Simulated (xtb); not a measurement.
xtb input (GFN1-xTB):

```bash
xtb mol.xyz --gfn 1 --sp --chrg 0 --uhf 1
```
mol.xyz:
```
13

C     -2.13110195    -0.22597586     0.03861572
C     -0.65543000    -0.08573824     0.00064284
C      0.26733367    -0.95745589    -0.62924063
C      1.53318540    -0.45514143    -0.41821869
C      1.41792509     0.77784075     0.37201196
C      0.10001640     0.99375153     0.62017864
H     -2.48854845    -0.29788854     1.07134120
H     -2.46917949    -1.10772140    -0.50452064
H     -2.61743225     0.65492239    -0.39333778
H      0.00847186    -1.85194702    -1.17372397
H      2.46145742    -0.88252598    -0.76739162
H      2.24815498     1.38999656     0.68915933
H     -0.33449555     1.81147864     1.17453442
```

Output:

```
-----------------------------------------------------------
     |                   =====================                   |
     |                           x T B                           |
     |                   =====================                   |
     |                         S. Grimme                         |
     |          Mulliken Center for Theoretical Chemistry        |
     |                    University of Bonn                     |
      -----------------------------------------------------------

   xtb is free software: you can redistribute it and/or modify it under
   the terms of the GNU Lesser General Public License as published by
   the Free Software Foundation, either version 3 of the License, or
   (at your option) any later version.

   xtb is distributed in the hope that it will be useful,
   but WITHOUT ANY WARRANTY; without even the implied warranty of
   MERCHANTABILITY or FITNESS FOR A PARTICULAR PURPOSE.  See the
   GNU Lesser General Public License for more details.

   Cite this work as:
   * C. Bannwarth, E. Caldeweyher, S. Ehlert, A. Hansen, P. Pracht,
     J. Seibert, S. Spicher, S. Grimme, WIREs Comput. Mol. Sci., 2020, 11,
     e01493. DOI: 10.1002/wcms.1493

   for GFN2-xTB:
   * C. Bannwarth, S. Ehlert and S. Grimme., J. Chem. Theory Comput., 2019,
     15, 1652-1671. DOI: 10.1021/acs.jctc.8b01176
   for GFN1-xTB:
   * S. Grimme, C. Bannwarth, P. Shushkov, J. Chem. Theory Comput., 2017,
     13, 1989-2009. DOI: 10.1021/acs.jctc.7b00118
   for GFN0-xTB:
   * P. Pracht, E. Caldeweyher, S. Ehlert, S. Grimme, ChemRxiv, 2019, preprint.
     DOI: 10.26434/chemrxiv.8326202.v1
   for GFN-FF:
   * S. Spicher and S. Grimme, Angew. Chem. Int. Ed., 2020, 59, 15665-15673.
     DOI: 10.1002/anie.202004239

   for ALPB and GBSA implicit solvation:
   * S. Ehlert, M. Stahn, S. Spicher, S. Grimme, J. Chem. Theory Comput.,
     2021, 17, 4250-4261. DOI: 10.1021/acs.jctc.1c00471

   for ddCOSMO and CPCM-X implicit solvation:
   * M. Stahn, S. Ehlert, S. Grimme, J. Phys. Chem. A,
     2023, XX, XXXX-XXXX. DOI: 10.1021/acs.jpca.3c04382

   for DFT-D4:
   * E. Caldeweyher, C. Bannwarth and S. Grimme, J. Chem. Phys., 2017,
     147, 034112. DOI: 10.1063/1.4993215
   * E. Caldeweyher, S. Ehlert, A. Hansen, H. Neugebauer, S. Spicher,
     C. Bannwarth and S. Grimme, J. Chem. Phys., 2019, 150, 154122.
     DOI: 10.1063/1.5090222
   * E. Caldeweyher, J.-M. Mewes, S. Ehlert and S. Grimme, Phys. Chem. Chem. Phys.
     2020, 22, 8499-8512. DOI: 10.1039/D0CP00502A

   for sTDA-xTB:
   * S. Grimme and C. Bannwarth, J. Chem. Phys., 2016, 145, 054103.
     DOI: 10.1063/1.4959605

   in the mass-spec context:
   * V. Asgeirsson, C. Bauer and S. Grimme, Chem. Sci., 2017, 8, 4879.
[...]
         ::                     SUMMARY                     ::
         :::::::::::::::::::::::::::::::::::::::::::::::::::::
         :: total energy             -16.377440907193 Eh    ::
         :: gradient norm              0.016141287352 Eh/a0 ::
         :: HOMO-LUMO gap              5.132818502939 eV    ::
         ::.................................................::
         :: SCC energy               -16.650165778505 Eh    ::
         :: -> electrostatic           0.001543913973 Eh    ::
         :: repulsion energy           0.277485993269 Eh    ::
         :: dispersion energy         -0.004761121956 Eh    ::
         :: halogen bond corr.         0.000000000000 Eh    ::
         :: add. restraining           0.000000000000 Eh    ::
         :: total charge              -0.000000000000 e     ::
         :::::::::::::::::::::::::::::::::::::::::::::::::::::

           -------------------------------------------------
          |                Property Printout                |
           -------------------------------------------------

    * Orbital Energies and Occupations

         #    Occupation            Energy/Eh            Energy/eV
      -------------------------------------------------------------
         1        2.0000           -0.6655823             -18.1114
       ...           ...                  ...                  ...
         4        2.0000           -0.6149800             -16.7345
         5        2.0000           -0.5835871             -15.8802
         6        2.0000           -0.5753839             -15.6570
         7        2.0000           -0.5597692             -15.2321
         8        2.0000           -0.5413913             -14.7320
         9        2.0000           -0.5309707             -14.4484
        10        2.0000           -0.4971496             -13.5281
        11        2.0000           -0.4902870             -13.3414
        12        2.0000           -0.4892645             -13.3136
        13        2.0000           -0.4831088             -13.1461
        14        2.0000           -0.4755953             -12.9416
        15        2.0000           -0.4013170             -10.9204
        16        1.0000           -0.3817911             -10.3891 (HOMO)
        17                         -0.1931634              -5.2562 (LUMO)
Note: The following floating-point exceptions are signalling: IEEE_DENORMAL
normal termination of xtb
        18                         -0.1897615              -5.1637
        19                         -0.1404840              -3.8228
        20                         -0.0960864              -2.6146
        21                         -0.0889522              -2.4205
        22                         -0.0811435              -2.2080
        23                         -0.0774090              -2.1064
        24                         -0.0723952              -1.9700
        25                         -0.0562179              -1.5298
        26                          0.1192069               3.2438
        27                          0.1348207               3.6687
       ...                                ...                  ...
        38                          0.6681107              18.1802
      -------------------------------------------------------------
                  HL-Gap            0.1886276 Eh            5.1328 eV
             Fermi-level           -0.3395156 Eh           -9.2387 eV

  Mulliken/CM5 charges         n(s)   n(p)   n(d)
     1C    -0.08488 -0.22806   1.006  3.079  0.000
     2C     0.05965  0.04292   1.121  2.820  0.000
     3C    -0.09762 -0.15137   1.046  3.051  0.000
     4C    -0.00861 -0.06349   1.080  2.929  0.000
     5C    -0.03898 -0.09405   1.065  2.974  0.000
     6C    -0.08538 -0.13913   1.053  3.032  0.000
     7H     0.05024  0.10177   0.950  0.000  0.000
     8H     0.03893  0.09128   0.961  0.000  0.000
     9H     0.04988  0.10144   0.950  0.000  0.000
    10H     0.03007  0.08598   0.970  0.000  0.000
    11H     0.02921  0.08425   0.971  0.000  0.000
    12H     0.02895  0.08417   0.971  0.000  0.000
    13H     0.02854  0.08430   0.971  0.000  0.000

Wiberg/Mayer (AO) data.
largest (>0.10) Wiberg bond orders for each atom

 ---------------------------------------------------------------------------
     #   Z sym  total        # sym  WBO       # sym  WBO       # sym  WBO
 ---------------------------------------------------------------------------
     1   6 C    3.997 --     2 C    1.061     8 H    0.985     9 H    0.957
                             7 H    0.956
     2   6 C    3.803 --     3 C    1.303     6 C    1.180     1 C    1.061
                             4 C    0.130
     3   6 C    3.981 --     4 C    1.563     2 C    1.303    10 H    0.975
     4   6 C    3.904 --     3 C    1.563     5 C    1.154    11 H    0.979
                             2 C    0.130
     5   6 C    3.965 --     6 C    1.691     4 C    1.154    12 H    0.978
     6   6 C    3.982 --     5 C    1.691     2 C    1.180    13 H    0.977
     7   1 H    1.005 --     1 C    0.956
     8   1 H    1.004 --     1 C    0.985
     9   1 H    1.005 --     1 C    0.957
    10   1 H    0.999 --     3 C    0.975
    11   1 H    1.003 --     4 C    0.979
    12   1 H    1.002 --     5 C    0.978
    13   1 H    0.999 --     6 C    0.977
 ---------------------------------------------------------------------------

Topologies differ in total number of bonds
Writing topology from bond orders to xtbtopo.mol

 dipole moment from electron density (au)
     X       Y       Z
  -0.4044  -0.0361   0.0135  total (Debye):    1.032

           -------------------------------------------------
          | TOTAL ENERGY              -16.377440907193 Eh   |
          | GRADIENT NORM               0.016141287352 Eh/α |
          | HOMO-LUMO GAP               5.132818502939 eV   |
           -------------------------------------------------

------------------------------------------------------------------------
------------------------------------------------------------------------
 total:
 SCF:
```
